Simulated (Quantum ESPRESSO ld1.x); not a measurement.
Results of a calculation; reference values are marked as such.
ld1.x (Quantum ESPRESSO 7.5) input

```
 &input
    zed=87.0,
    iswitch=1,
    rel=0,
    dft='SLA-VWN',
    config='[Kr] 4d10 4f10',
    prefix='ld1',
    max_out_wfc=37,
    file_charge='ld1.rho',
 /
```

Output (excerpt):

```
     Program LD1 v.7.5 starts

     --------------------------- All-electron run ----------------------------

     atomic number is 87.00
     dft =SLA-VWN   lsd =0 sic =0 latt =0  beta=0.20 tr2=1.0E-14
     Exchange-correlation= SLA-VWN
                           (   1   2   0   0   0   0   0)
     mesh =2009 r(mesh) =  99.29467 a.u. xmin = -7.00 dx = 0.00800
     1 Ry =  13.60569312 eV

     n l     nl                  e(Ry)          e(Ha)          e(eV)
     1 0     1S 1( 2.00)     -6639.7224     -3319.8612    -90338.0254
     2 0     2S 1( 2.00)     -1196.0316      -598.0158    -16272.8393
     2 1     2P 1( 6.00)     -1157.5199      -578.7600    -15748.8611
     3 0     3S 1( 2.00)      -347.0870      -173.5435     -4722.3586
     3 1     3P 1( 6.00)      -328.5191      -164.2595     -4469.7300
     4 0     4S 1( 2.00)      -132.1546       -66.0773     -1798.0546
     4 1     4P 1( 6.00)      -123.7195       -61.8598     -1683.2898
     3 2     3D 1(10.00)      -293.8028      -146.9014     -3997.3906
     4 2     4D 1(10.00)      -108.1138       -54.0569     -1470.9629
     4 3     4F 1(10.00)       -86.9929       -43.4965     -1183.5989

     final scf error:  8.0E-15 reached in  27 iterations

     Etot =  -44012.212560 Ry,  -22006.106280 Ha, -598816.657754 eV

     Ekin =   44001.827762 Ry,   22000.913881 Ha,  598675.365380 eV
     Encl = -100379.265145 Ry,  -50189.632573 Ha,-1365729.477480 eV
     Eh   =   13064.058056 Ry,    6532.029028 Ha,  177745.564849 eV
     Exc  =    -698.833232 Ry,    -349.416616 Ha,   -9508.110502 eV

     normalization and overlap integrals

     s(1S/1S) =  1.000000  <r> =   0.0174  <r2> =    0.0004  r(max) =   0.0116
     s(2S/2S) =  1.000000  <r> =   0.0730  <r2> =    0.0062  r(max) =   0.0627
     s(2P/2P) =  1.000000  <r> =   0.0615  <r2> =    0.0046  r(max) =   0.0485
     s(3S/3S) =  1.000000  <r> =   0.1821  <r2> =    0.0377  r(max) =   0.1690
     s(3P/3P) =  1.000000  <r> =   0.1729  <r2> =    0.0345  r(max) =   0.1585
     s(4S/4S) =  1.000000  <r> =   0.3828  <r2> =    0.1645  r(max) =   0.3672
     s(4P/4P) =  1.000000  <r> =   0.3815  <r2> =    0.1645  r(max) =   0.3643
     s(3D/3D) =  1.000000  <r> =   0.1501  <r2> =    0.0262  r(max) =   0.1247
     s(4D/4D) =  1.000000  <r> =   0.3755  <r2> =    0.1613  r(max) =   0.3500
     s(4F/4F) =  1.000000  <r> =   0.3557  <r2> =    0.1456  r(max) =   0.2958

     ------------------------ End of All-electron run ------------------------
```

Run on one thread of a shared host, so times are rough (Intel(R) Xeon(R) Processor @ 2.60GHz): 0.57 s of CPU time, 1.2 s wall, 27 iterations on 2009 mesh points.
